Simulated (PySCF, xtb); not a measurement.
Al(Cl)(OH)2(OH2) (AlClH4O3), SMILES O.[OH][Al]([OH])[Cl] (of its parts, which are bonded in the computed structure), neutral, multiplicity 1. Other conformers were not sampled.

Harmonic wavenumbers (cm⁻¹) from GFN2-xTB (xtb) at its own minimum, in rising order: 78, 124, 149, 172, 195, 246, 267, 292, 329, 365, 371, 408, 417, 498, 764, 878, 1415, 3545, 3564, 3824, 3831.

### Question
What does PBE-D3(BJ)/def2-SVP in PySCF give at its own minimum? (An estimate is asked for; the answer gives what the named calculation found.)

### Answer
45, 93, 121, 197, 213, 214, 277, 392, 423, 479, 599, 645, 660, 720, 760, 884, 1540, 3553, 3643, 3838, 3839. Paired by order, the mean absolute difference is 79 cm⁻¹ and the zero-point energies are 31.1 and 33.1 kcal/mol.
